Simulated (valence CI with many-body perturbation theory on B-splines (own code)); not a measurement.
**Which ion has this spectrum?**

A relativistic CI+MBPT calculation for an atom or ion with 6 electrons gives these levels (eV):

```csv
J,Parity,E,g
0,even,0,
1,even,9157,1.43
2,even,9168,1.08
2,odd,9710,1.42
1,odd,9866,1.09
2,even,18432,1.25
0,even,18546,
2,odd,18845,1.51
3,odd,18884,1.24
0,odd,19029,
2,odd,19063,0.99
1,odd,19065,1.27
1,odd,19071,1.21
2,even,19649,1.26
```

The energies are calculated, and their last digits are not significant.

Q: Which is it?
A. Bh101+
B. Hs102+
C. Db99+
D. Rg105+

A: B. Hs102+, ground level (2s^2 2p1/2^2) J=0.

Run time: a run of the calculation behind this took 1.7 min of wall time on one thread of Arm Neoverse V2. The host was shared with other jobs, which can slow a run.
